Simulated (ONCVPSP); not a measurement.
**ytterbium (Yb): ONCV pseudisation with PBE, scalar-relativistic reference atom.**

| Property | Result |
| --- | --- |
| Element | ytterbium (Yb) |
| Generator | ONCVPSP 4.0.1 |
| Type | optimised norm-conserving Vanderbilt (ONCV) |
| Functional | PBE |
| Relativity | scalar-relativistic |
| Frozen core | [Kr] 4d10 4f13 |
| Valence charge | 11 |
| Reference configuration | 5s2 5p6 5d1 6s2 |
| Partial waves | 5s+6s: rc 1.70 bohr, ncon 4, nbas 8, qcut 8.6 1/bohr, 2 projectors; 5p: rc 1.70 bohr, ncon 3, nbas 6, qcut 8.4 1/bohr, 2 projectors, debl 3.2 Ha; 5d: rc 2.55 bohr, ncon 4, nbas 8, qcut 4.9 1/bohr, 1 projector; f scattering state at 0.2 Ha: rc 2.65 bohr, ncon 5, nbas 9, qcut 4.1 1/bohr, 2 projectors, debl 0.6 Ha |
| Local potential | polynomial inside 1.40 bohr (lpopt 2, dvloc0 3 Ha) |
| Core correction | Teter function, fcfact 4, rcfact 1.55 |

Q: Is a potential produced?

A: No. ONCVPSP 4.0.1 stopped with "ERROR pspot: first pseudo wave function has node, program will stop": the optimised pseudo-wave of the first projector has a node, so the radial equation cannot be inverted for a potential. It happened in the f channel.

The ONCVPSP run behind this lasted 1.2 s of wall time on one thread (processor not recorded).
